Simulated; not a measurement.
Reactions of C₃H₄BrF (`CC(Br)=CF`).

Calculated with an electronic-structure code (gas phase, PBE0-D4/def2-TZVP geometries, no zero-point term in ΔE). CCSD(T)/CBS adds triple-zeta CCSD(T) − MP2 to the extrapolated MP2 energy (def2 sets, frozen cores). This one scheme is used for every species, atoms too. Double bonds are as drawn, so ΔE can hold a change between cis and trans. Functionals use def2-TZVPP. Open shells (•) are unrestricted, without spin–orbit coupling. Spin–orbit coupling would lower the free atoms: a little for C, F; clearly for Br. For Br outer-core shells are correlated without core-valence functions, so the limit isn't a true one: a few kJ/mol of doubt a bond, and 10 to 20 or more in all where bonds break to atoms. Scalar relativity is left out up to krypton. Each species was taken in one conformer, which may not be the lowest.

```csv
reaction,CCSD(T)/CBS(def2) (kJ/mol)
`C/C(Br)=C\F` + CH₄ → `C/C=C(\C)Br` + H–F,-49
`C/C(Br)=C\F` + `[AlH3]` → `C/C(Br)=[CH]\[AlH2]` + H–F,-112
`C/C(Br)=C\F` + H₂ → `F/C=C/Br` + CH₄,?
`C/C(Br)=C\F` → `F/C=C/Br` + `[CH2]` (triplet),457
`C/C(Br)=C\F` → Br• + 3 C• + F• + 4 H•,3500
`C/C(Br)=C\F` + `BN` → `BN/C(C)=C\F` + HBr,?
`C/C(Br)=C\F` + `N[SiH]([SiH3])S` → `CS[SiH](N)[SiH3]` + `F/C=C/Br`,31
`C/C(Br)=C\F` + `N[SiH](F)S` → `CS[SiH](N)F` + `F/C=C/Br`,35
`C/C(Br)=C\F` → `FC/C=C/Br`,11
`C/C(Br)=C\F` + `BN` → `C/C(BN)=C\F` + HBr,?
```

**Question.** Fill in the missing values. (Best estimate.)

**Answer.** The program gave: `C/C(Br)=C\F` + H₂ → `F/C=C/Br` + CH₄: -46.2 kJ/mol; `C/C(Br)=C\F` + `BN` → `BN/C(C)=C\F` + HBr: -13.8 kJ/mol; `C/C(Br)=C\F` + `BN` → `C/C(BN)=C\F` + HBr: -83.0 kJ/mol.

Largest T1 diagnostic: 0.013, for `BN/C(C)=C\F`.

Wall times of runs on species here (2 to 14 atoms): PBE0-D4/def2-TZVPP single point (18 runs), 0.05 to 4.1 s each on 2 to 4 threads, plus one NVIDIA H100 GPU for one of the runs; CCSD(T)/def2-TZVPP single point (18 runs), 0.1 s to 6.3 min each on 2 to 4 threads, plus one NVIDIA H100 GPU for one of the runs. They ran on various AMD EPYC, Arm Neoverse and Intel Xeon processors (where recorded). Some hosts and some GPUs were shared, so the times are rough. The program was a development build.
